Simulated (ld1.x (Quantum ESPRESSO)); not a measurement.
# Plane-wave convergence, PAW potential for H

- Element: H
- Generator: ld1.x (Quantum ESPRESSO) 7.5
- Type: PAW
- Functional: BP86
- Relativity: scalar-relativistic
- Frozen core: none
- Valence charge: 1
- Reference configuration: 1s1
- Partial waves: 1s (bound): rcut 0.75, rcutus 0.85 bohr; 1s channel at 0.7 Ry: rcut 0.75, rcutus 0.85 bohr; 2p channel at -0.05 Ry: rcut 0.65, rcutus 0.80 bohr; 2p channel at 0.5 Ry: rcut 0.65, rcutus 0.80 bohr
- Local potential: all-electron potential smoothed inside 0.65 bohr (lloc = -1)
- Core correction: none
- Augmentation charge: PSQ, inside the norm-conserving radii

The pseudo-atom Hamiltonian at the reference potential is diagonalised in spherical Bessel functions j_l(qr) that vanish at 20 bohr, with q² up to the cutoff. All-electron valence levels (Ry): 1s -0.4874.

Question: How do the lowest levels (Ry) of each channel move with the cutoff, and are there ghosts?

Answer:

```tsv
cutoff (Ry)	s #1	s #2	p #1	p #2	d #1	d #2	f #1	f #2	Σ f·Δε (mRy)
8	-0.4318	0.0062	0.0240	0.1025	0.0734	0.1796	0.1179	0.2502	55.7
12	-0.4558	0.0050	0.0240	0.1024	0.0734	0.1796	0.1179	0.2502	31.6
15	-0.4639	0.0047	0.0240	0.1024	0.0734	0.1796	0.1179	0.2502	23.6
21	-0.4767	0.0041	0.0240	0.1024	0.0734	0.1796	0.1179	0.2502	10.7
30	-0.4829	0.0038	0.0240	0.1024	0.0734	0.1796	0.1179	0.2502	4.5
40	-0.4861	0.0037	0.0240	0.1024	0.0734	0.1796	0.1179	0.2502	1.3
45	-0.4866	0.0037	0.0240	0.1024	0.0734	0.1796	0.1179	0.2502	0.9
55	-0.4872	0.0037	0.0240	0.1024	0.0734	0.1796	0.1179	0.2502	0.2
400	-0.4874	0.0037	0.0240	0.1024	0.0734	0.1796	0.1179	0.2502	0.0
```

Result: no extra level below or beside the all-electron valence levels (s, p, d, f tested); 10 mRy is reached at 25 Ry and 1 mRy at 45 Ry.

Timing: the calculation behind this took 0.39 s of wall time on one thread (processor not recorded).
